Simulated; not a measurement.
Q: Valence configurations of neutral seaborgium (all share [Rn]). All-electron calculation, scalar-relativistic Kohn-Sham, PBE, spin-polarised, spherical densities, finite nucleus; open shells are filled with parallel spins first (spin-orbit coupling, left out, can overturn this in heavy ions); Fermi nuclear charge, rms radius 5.97 fm (estimated from 0.836 A^(1/3) + 0.57 fm). Program: a radial shooting solver on a logarithmic mesh with Libxc functionals. Order these by energy: 5f13 6d4 7s2 7p1; 5f13 6d4 7s1 7p2; 5f13 6d5 7s2; 5f12 6d6 7s2; 5f14 6d5 7s1; 5f13.5 6d4.5 7s2; 5f14 6d4 7s1 7p1; 5f14 6d3 7s1 7p2; 5f14 6d4 7p2; 5f14 6d4 7s2.

A: From the lowest, in eV above it: 5f14 6d4 7s2 0.000; 5f14 6d5 7s1 0.888; 5f14 6d4 7s1 7p1 3.982; 5f14 6d3 7s1 7p2 8.294; 5f14 6d4 7p2 10.734; 5f13.5 6d4.5 7s2 12.910; 5f13 6d5 7s2 26.771; 5f13 6d4 7s2 7p1 31.484; 5f13 6d4 7s1 7p2 36.194; 5f12 6d6 7s2 60.189. NIST lists [Rn] 5f14 6d4 7s2 as the ground configuration; this level of theory agrees among the configurations tried. The energies are those of spherical high-spin densities, not of single terms.

Cost: 10 timed runs behind this needed 0.37 to 0.43 s of wall time each (median 0.4 s), on one thread (processor not recorded).
